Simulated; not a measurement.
Someone proposes this structure and relaxes it. SnI2 (intended: SMILES [I][Sn][I]), positions of Sn1 and I3 exchanged.

```xyz
3

Sn    -1.0996     1.8489    -0.5626
I      1.0673    -1.8684    -0.5638
I      0.0324     0.0195     1.1265
```
Charge 0, spin multiplicity 1.

### Question
What does the optimisation end at, by PBE0-D3(BJ)/def2-TZVP with def2 ECPs, restricted?

### Answer
After 6 energy evaluations the energy has fallen by 13.2 kcal/mol and it keeps the bonding that the shown geometry already has, which is not the intended one. The end point (Cs): minimum.

Final geometry:
```xyz
3

Sn    -1.2457     2.1135    -0.3531
I      1.3063    -2.2755    -0.5208
I     -0.0605     0.1620     0.8740
```

Another start of this set ends 59.7 kcal/mol lower at this level (the intended structure, SMILES [I][Sn][I]; C2v). Bonds are judged by distance (1.2 times the sum of covalent radii, 1.32 for bridging hydrogen, 1.5 where pieces are held stiffly; atoms across a flat four-ring of two O, N, S or halogen bridges, and doubly bridged s-block atoms, are not joined).
